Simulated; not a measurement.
A set of 12 reactions (carbene extrusion), with CCSD(T)/CBS values in kJ/mol:

| reaction | ΔE |
| --- | --- |
| `CC(O)CN` → `[CH2]` (triplet) + `NCCO` | 460.4 |
| `[NH2][SnH2][CH2]O` → `[CH2]` (triplet) + `[NH2][SnH2][OH]` | 320.6 |
| `FC(F)C(F)I` → `F[C]F` + `FCI` | 248.2 |
| `CCC#CCCCC` → `CC#CCCCC` + `[CH2]` (triplet) | 435.1 |
| `C[Si](O)(O)S` → `[CH2]` (triplet) + `O[SiH](O)S` | 491.3 |
| `ClC[SiH2]CCl` → `ClC[SiH2]Cl` + `[CH2]` (triplet) | 306.2 |
| `CCC#CCCCC` → `CCC#CCCC` + `[CH2]` (triplet) | 436.2 |
| `CCCCS` → `[CH2]` (triplet) + `CCCS` | 436.8 |
| `C=C(C)CC(C)C` → `C=C(C)CCC` + `[CH2]` (triplet) | 438.0 |
| `FCOC(F)CF` → `FCOC(F)F` + `[CH2]` (triplet) | 400.7 |
| `N[SiH2]C[TeH]` → `[CH2]` (triplet) + `N[SiH2][TeH]` | 386.8 |
| `C=CBCI` → `C=CBI` + `[CH2]` (triplet) | 379.7 |

Isolated molecules relaxed with PBE0-D4/def2-TZVP; ΔE leaves out vibrations. CBS: MP2 limit from def2 TZ/QZ plus the TZ coupled-cluster correction, frozen cores. This one scheme is used for every species. Functionals use def2-TZVPP. B3LYP here is the variant with VWN-RPA as its local correlation; programs differ in this. Triplets are unrestricted, without spin–orbit coupling. def2 core potentials past Kr. For I, Sn, Te outer-core shells are correlated without core-valence functions, which leaves a few kJ/mol of doubt a bond. Each species was taken in one conformer, which may not be the lowest. Close contacts that the SMILES don't draw, and that count in the energies: I···B 2.67 Å in `C=CBCI`.

(1) Give the mean, mean absolute and largest difference (level minus CCSD(T)/CBS, kJ/mol) for: PBE-D4, r2SCAN-D4, PBE0-D4, ωB97M-V, B2PLYP, PBE, r2SCAN, PBE0, B3LYP, HF/def2-TZVPP, CCSD(T)/def2-TZVPP, MP2/def2-QZVPP, SCS-MP2/def2-QZVPP, HF/CBS(def2). (Best estimate.)

The largest T1 diagnostic in the set is 0.017, for `F[C]F` (customary mark 0.02).

CCSD(T)/CBS is a level of theory with its own doubt, and the functionals carry their triple-zeta basis error, so these figures describe this set and don't rank the functionals.

Answers

(1) Computed: 
```
             level    mean  mean absolute  largest
            PBE-D4     5.4            5.8     18.4
         r2SCAN-D4   -21.5           23.3    -31.7
           PBE0-D4    -2.3            5.8     14.9
           ωB97M-V     1.3            2.5      6.6
            B2PLYP   -11.7           11.7    -15.5
               PBE    -2.0            4.7     12.8
            r2SCAN   -23.6           25.1    -33.8
              PBE0    -8.6           10.1    -19.8
             B3LYP   -19.7           19.7    -27.3
     HF/def2-TZVPP  -143.6          143.6   -163.3
CCSD(T)/def2-TZVPP   -10.7           10.7    -13.9
    MP2/def2-QZVPP     7.9            7.9     17.6
SCS-MP2/def2-QZVPP     8.3            8.3     10.7
      HF/CBS(def2)  -143.7          143.7   -162.5
```

Wall times of runs on species here (3 to 22 atoms): PBE-D4/def2-TZVPP single point (25 runs), 0.5 to 7.5 s each on 2 to 4 threads, plus one NVIDIA H100 GPU for 5 of the runs; r2SCAN-D4/def2-TZVPP single point (25 runs), 0.91 to 9.5 s each on 2 to 4 threads, plus one NVIDIA H100 GPU for 5 of the runs; wB97M-V/def2-TZVPP single point (25 runs), 1.6 to 23 s each on 2 to 4 threads, plus one NVIDIA H100 GPU for 5 of the runs; CCSD(T)/def2-QZVPP single point (3 runs), 5.5 to 20 s each on 2 threads, plus one NVIDIA H100 GPU for 2 of the runs; PBE0-D4/def2-TZVP relaxation (25 runs), 2.4 to 92 s each on 2 to 4 threads, plus one NVIDIA H100 GPU for 5 of the runs; PBE0-D4/def2-TZVP vibrational analysis (19 runs), 1.9 s to 4.9 min each on 2 to 4 threads. They ran on various AMD EPYC, Arm Neoverse and Intel Xeon processors (where recorded). Some hosts and some GPUs were shared with other jobs. The program was a development build.
